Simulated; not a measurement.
Basis sets compared for Fe(PH3)2(CO)3 (C3H6FeO3P2). The state is a singlet with charge 0. Geometry r2SCAN-D4/def2-SVP. The program on 4 threads of Arm Neoverse N1 on a shared host; times are rough, and most runs start from earlier orbitals.

| atom | x (Å) | y (Å) | z (Å) |
| --- | --- | --- | --- |
| Fe1 | -0.001 | -0.001 | -0.003 |
| P2 | 2.168 | 0.119 | 0.003 |
| H3 | 2.908 | -0.466 | -1.061 |
| H4 | 2.898 | -0.453 | 1.082 |
| H5 | 2.800 | 1.394 | -0.001 |
| P6 | -2.170 | -0.112 | -0.001 |
| H7 | -2.832 | -0.876 | 1.001 |
| H8 | -2.849 | -0.649 | -1.131 |
| H9 | -2.934 | 1.081 | 0.133 |
| C10 | 0.094 | -1.761 | -0.133 |
| O11 | 0.157 | -2.918 | -0.217 |
| C12 | -0.050 | 0.986 | -1.469 |
| O13 | -0.080 | 1.635 | -2.432 |
| C14 | -0.042 | 0.762 | 1.590 |
| O15 | -0.066 | 1.259 | 2.640 |

Binding counts from free atoms (Fe quintet, P quartet, H doublet, C triplet, O triplet) in the same basis, without a counterpoise term.

```
                            level  functions  energy (Eh)  HOMO (eV)  LUMO (eV)  binding per atom (eV)  wall time
                  PBE-D4/def2-SVP        181   -2288.5997      -4.86      -1.85                   4.37        5 s
                 PBE-D4/def2-TZVP        341   -2289.4216      -5.15      -2.19                   4.32       10 s
r2SCAN-D4/def2-TZVP (with forces)        341   -2290.0657      -5.29      -1.94                   4.14       23 s
                 PBE0-D4/def2-SVP        181   -2288.5795      -5.99      -0.49                   4.03        8 s
                PBE0-D4/def2-TZVP        341   -2289.3948      -6.22      -0.84                   4.01       25 s
```

Question: Estimate the rows for PBE-D4/def2-TZVPD, r2SCAN-D4/def2-TZVPD, PBE0-D4/def2-TZVPD.

Answer: 
```csv
level,functions,energy (Eh),HOMO (eV),LUMO (eV),binding per atom (eV),wall time
PBE-D4/def2-TZVPD,419,-2289.4245,-5.20,-2.28,4.32,20 s
r2SCAN-D4/def2-TZVPD,419,-2290.0677,-5.33,-1.99,4.14,33 s
PBE0-D4/def2-TZVPD,419,-2289.3970,-6.25,-1.01,4.01,37 s
```
